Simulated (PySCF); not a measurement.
PySCF was given this input:
```python
from pyscf import gto, scf, dft

mol = gto.Mole()
mol.atom = '''
    Ge    0.01078596   -0.00766682    0.33769324
    F     0.83389596    1.52835128   -0.59320123
    F    -0.87224604   -1.50109147   -0.60748585
'''
mol.basis = '6-311g**'
mol.spin = 2
mol.verbose = 4
mol.build()

mf = dft.UKS(mol)
mf.xc = 'b3lyp'
mf.kernel()
mf.analyze()
```

### Question
What is the computed dipole moment (B3LYP/6-311G** (PySCF))?

### Answer
2.30 D

### Question
What nuclear repulsion energy does B3LYP/6-311G** give?

### Answer
166.6049 Eh

### Question
Give the number of basis functions at the level B3LYP/6-311G**.

### Answer
80

### Question
Predict the <S^2> from B3LYP/6-311G**.

### Answer
2.009

### Question
Give the HOMO energy at the level B3LYP/6-311G**.

### Answer
-5.60 eV

### Question
Predict the total energy from B3LYP/6-311G**.

### Answer
-2276.6728 Eh

These values belong to triplet GeF2, an excited state: the ground state is a closed-shell singlet. The geometry comes from GFN2-xTB and wasn't relaxed with B3LYP; its Ge–F bonds are clearly longer than those of ground-state GeF2.
